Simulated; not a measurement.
Reactions of CH6SSi2, SMILES `[SiH3]C1[SiH2]S1`.

Isolated molecules relaxed with PBE0-D4/def2-TZVP; ΔE leaves out vibrations. CCSD(T)/CBS adds triple-zeta CCSD(T) − MP2 to the extrapolated MP2 energy (def2 sets, frozen cores). DFT in def2-TZVPP. B3LYP here is the variant with VWN-RPA as its local correlation; programs differ in this. For Br, Ga outer-core shells are correlated without core-valence functions, which leaves a few kJ/mol of doubt a bond. Scalar relativity is left out up to krypton. One conformer a species, not always the lowest.

```
                                                                            reaction  CCSD(T)/CBS(def2) (kcal/mol)
      `[SiH3]C1[SiH2]S1` + `FC[SiH2][SiH3]` → `FC[SiH]([SiH3])[SiH3]` + `C1[SiH2]S1`                           1.3
`[SiH3]C1[SiH2]S1` + `[OH][Ga]([OH])[Br]` → `[OH][Ga]([Br])[O][SiH3]` + `C1[SiH2]S1`                         -20.6
    `[SiH3]C1[SiH2]S1` + `C[SiH2][AlH][OH]` → `C[SiH2][AlH][O][SiH3]` + `C1[SiH2]S1`                         -22.7
    `[SiH3]C1[SiH2]S1` + `C[N]1[CH2][AlH]1` → `C[N]1[AlH][CH]1[SiH3]` + `C1[SiH2]S1`                           1.5
                                              `[SiH3]C1[SiH2]S1` → `[SiH3][SiH]1CS1`                             ?
```

**Question.** Fill in the missing values. (Best estimate.)

**Answer.** Computed: `[SiH3]C1[SiH2]S1` → `[SiH3][SiH]1CS1`: +0.8 kcal/mol.

Largest T1 diagnostic: 0.015, for `C[N]1[CH2][AlH]1`.

Wall-clock times of runs on species here: PBE0-D4/def2-TZVP vibrational analysis (8 runs), 27 s to 4.5 min each. They ran on 2 to 4 threads of various AMD EPYC, Arm Neoverse and Intel Xeon processors (where recorded), plus one NVIDIA H100 GPU for one of the runs. Some shared hosts and GPUs; development build.
